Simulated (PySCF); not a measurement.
**A series of derivatives of C=N[SiH](N)P**

Parent skeleton `[CH2:1]=[N:2][SiH:3]([NH2:4])[PH2:5]`; one hydrogen on atom 3 is replaced by X. Hydrogens on one atom are averaged.

PySCF calculation with structure optimised with GFN2-xTB and GIAO PBE0/pcSseg-1 shieldings; gas phase, one conformer, averaged over atoms made equivalent by symmetry, fast rotation or ring inversion, no relativistic terms.

Scale: 13C (σ = 186.93 ppm), 29Si (σ = 349.16 ppm), 1H (σ = 31.72 ppm) against TMS; 15N (σ = 267.73 ppm) vs NH3; 31P (σ = 318.38 ppm) vs H3PO4 (reference shieldings calculated alike).

Q: Give δ (ppm) for X = PH2, propynyl, N-pyrrolyl, cBu, NH2, CH3, isopropenyl, ethynyl, tBu.

A: 
| X | SMILES | C1 | N2 | Si3 | N4 | P5 | H(C1) | H(P5) |
| --- | --- | --- | --- | --- | --- | --- | --- | --- |
| PH2 | C=N[Si](N)(P)P | 172.7 | 442.6 | 9.1 | 29.7 | -271.6 | 8.52 | 1.21 |
| propynyl | C=N[Si@@](N)(P)C#CC | 170.7 | 435.3 | -31.7 | 30.7 | -279.5 | 8.53 | 1.13 |
| N-pyrrolyl | C=N[Si@@](N)(P)n1cccc1 | 174.7 | 424.7 | -17.0 | 30.7 | -282.1 | 8.46 | 1.37 |
| cBu | C=N[Si@](N)(P)C1CCC1 | 168.1 | 432.0 | 17.7 | 23.4 | -321.7 | 8.51 | 0.77 |
| NH2 | C=N[Si](N)(N)P | 169.1 | 436.4 | -11.0 | 37.8 | -297.9 | 8.35 | 0.92 |
| CH3 | C=N[Si@](C)(N)P | 169.7 | 444.2 | 3.0 | 32.0 | -301.9 | 8.39 | 0.80 |
| isopropenyl | C=N[Si@](N)(P)C(=C)C | 171.4 | 440.3 | -6.2 | 38.6 | -299.5 | 8.44 | 0.95 |
| ethynyl | C#C[Si@@](N)(P)N=C | 175.0 | 432.6 | -32.2 | 29.2 | -270.1 | 8.79 | 1.21 |
| tBu | C=N[Si@](N)(P)C(C)(C)C | 172.0 | 441.4 | 8.5 | 30.7 | -312.8 | 8.47 | 0.73 |

Q: Which position responds most, and to which substituents?

A: P5: from -321.7 ppm with cBu to -270.1 ppm with ethynyl.

Experimental scales use liquid or dissolved standards, which lie at an offset from isolated NH3 (liquid NH3: subtract about 20 ppm) and H3PO4. Unscaled 15N shifts of sp2 nitrogen come out 20 to 40 ppm too high even then.

Timing: 9 timed runs behind this (PBE0/pcSseg-1 NMR shielding; inputs of 14 to 24 atoms) took 21 s to 1.9 min of wall time each (median 63 s), on one thread of Arm Neoverse N1 or Arm Neoverse V1. The hosts were shared with other jobs.
